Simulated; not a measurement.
Stepwise reaction of `N#[C][Ge]([F])([F])[F]` with hydrogen chloride, as a gas-phase model of exchange steps in deposition or etching. ΔE in kJ/mol; ΔG adds harmonic PBE0-D4 terms to CCSD(T)/CBS, at 1 bar.

Gas-phase electronic energies from the program, PBE0-D4/def2-TZVP geometries. CCSD(T)/CBS adds triple-zeta CCSD(T) − MP2 to the extrapolated MP2 energy (def2 sets, frozen cores). This one scheme is used for every species. Functionals use def2-TZVPP. B3LYP here is the variant with VWN-RPA as its local correlation; programs differ in this. For Ge outer-core shells are correlated without core-valence functions, which leaves a few kJ/mol of doubt a bond. Scalar relativity is left out up to krypton.

```csv
step,reaction,PBE-D4,B3LYP-D4,ωB97M-V,CCSD(T)/CBS,ΔG(500 K)
1,`N#[C][Ge]([F])([F])[F]` + HCl → `N#[C][Ge]([F])([F])[Cl]` + H–F,-14.7,-10.4,-9.6,-13.2,-11.9
2,`N#[C][Ge]([F])([F])[Cl]` + HCl → `N#[C][Ge]([F])([Cl])[Cl]` + H–F,-13.5,-9.5,-8.6,-12.9,-6.9
3,`N#[C][Ge]([F])([Cl])[Cl]` + HCl → `N#[C][Ge]([Cl])([Cl])[Cl]` + H–F,-13.0,-9.5,-8.4,-13.6,-2.8
```

(1) By hand: ΔE of the 3 steps together at CCSD(T)/CBS.

## Answers

(1) (-13.2) + (-12.9) + (-13.6) = -39.7 kJ/mol, or -13.2 kJ/mol a step.

In ΔE the steps differ by no more than 0.7 kJ/mol. All are downhill at CCSD(T)/CBS. ΔG lies between -11.9 and -2.8 kJ/mol a step. PBE-D4 differs from CCSD(T)/CBS by -1.5 to 0.6 kJ/mol a step. Isolated molecules leave out the surface, adducts and barriers. Largest T1 diagnostic: 0.013.

Wall times of runs on species here (2 to 6 atoms): PBE-D4/def2-TZVPP single point (6 runs), 0.2 to 3 s each; B3LYP-D4/def2-TZVPP single point (6 runs), 0.25 to 5.5 s each; PBE0-D4/def2-TZVP relaxation (6 runs), 0.65 to 29 s each; PBE0-D4/def2-TZVP vibrational analysis (6 runs), 1.2 s to 2.1 min each. They ran on 2 to 4 threads of Arm Neoverse V2 or Intel Xeon 6975P-C (where recorded). Some hosts were shared, so the times are rough. The program was a development build.
